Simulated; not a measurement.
The actinium ion Ac3+, configuration [Rn].

Calculated with a radial shooting solver on a logarithmic mesh with Libxc functionals: non-relativistic Kohn-Sham, exchange-only B88, spin-polarised, spherical densities, point nucleus; relativity is left out, which matters for an element this heavy.

Energy parts (hartree):
| part | energy |
|---|---|
| total | -23721.0811 |
| kinetic | 23721.0811 |
| electron-nucleus | -56227.2048 |
| Hartree | 9193.0101 |
| exchange | -407.9674 |

Orbitals (lengths in bohr, moments of r in powers of bohr; r(90%) holds 90 % of the orbital's charge):
[
 {"orbital": "1s", "occ.": "2", "eigenvalue (hartree)": "-3446.250", "r(90%)": "0.0302"},
 {"orbital": "2s", "occ.": "2", "eigenvalue (hartree)": "-593.6887", "r(90%)": "0.109"},
 {"orbital": "2p", "occ.": "6", "eigenvalue (hartree)": "-573.6938", "r(90%)": "0.0969"},
 {"orbital": "3s", "occ.": "2", "eigenvalue (hartree)": "-148.1215", "r(90%)": "0.259"},
 {"orbital": "3p", "occ.": "6", "eigenvalue (hartree)": "-138.4181", "r(90%)": "0.251"},
 {"orbital": "3d", "occ.": "10", "eigenvalue (hartree)": "-120.2863", "r(90%)": "0.226"},
 {"orbital": "4s", "occ.": "2", "eigenvalue (hartree)": "-36.92846", "r(90%)": "0.544"},
 {"orbital": "4p", "occ.": "6", "eigenvalue (hartree)": "-32.51440", "r(90%)": "0.551"},
 {"orbital": "4d", "occ.": "10", "eigenvalue (hartree)": "-24.30442", "r(90%)": "0.562"},
 {"orbital": "4f", "occ.": "14", "eigenvalue (hartree)": "-12.99471", "r(90%)": "0.577"},
 {"orbital": "5s", "occ.": "2", "eigenvalue (hartree)": "-8.44624", "r(90%)": "1.13"},
 {"orbital": "5p", "occ.": "6", "eigenvalue (hartree)": "-6.79421", "r(90%)": "1.20"},
 {"orbital": "5d", "occ.": "10", "eigenvalue (hartree)": "-3.94699", "r(90%)": "1.38"},
 {"orbital": "6s", "occ.": "2", "eigenvalue (hartree)": "-1.90630", "r(90%)": "2.52"},
 {"orbital": "6p", "occ.": "6", "eigenvalue (hartree)": "-1.44535", "r(90%)": "2.83"}
]

The highest occupied level is 6p at -39.330 eV. Virial ratio -V/T = 2.00000. The density falls to 0.001 e/bohr^3 at r = 3.79 bohr. Summed over all electrons, <r^2> = 55.74 bohr^2, which gives a Langevin (diamagnetic) susceptibility term of -44.2 x 10^-6 cm^3/mol. The electron density at the nucleus is 5.083e+05 e/bohr^3.

The calculation behind this took 0.33 s of wall time on one thread (processor not recorded).
